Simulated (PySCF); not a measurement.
Positional isomers: azulene cyano. Gas-phase values, no solvent. Strings in code marks are SMILES.

Level of theory: PySCF with PBE-D3(BJ)/def2-TZVP // B3LYP-D3(BJ)/def2-SVP. All candidates: neutral, multiplicity 1. Delta-SCF ions had no search for a lower state. 

| Property | Value |
|---|---|
| dipole moment | 4.48 D |
| LUMO | -3.61 eV |
| vertical ionisation energy (Delta-SCF) | 7.82 eV |

Identify which member has these values.
(A) `N#Cc1ccc2cccccc1-2`
(B) `N#Cc1cc2cccccc-2c1`
(C) `N#Cc1ccccc2cccc1-2`

C, `N#Cc1ccccc2cccc1-2`. The others give `N#Cc1cc2cccccc-2c1`: 6.30 D, -3.58 eV, 7.90 eV; `N#Cc1ccc2cccccc1-2`: 5.83 D, -3.46 eV, 7.81 eV
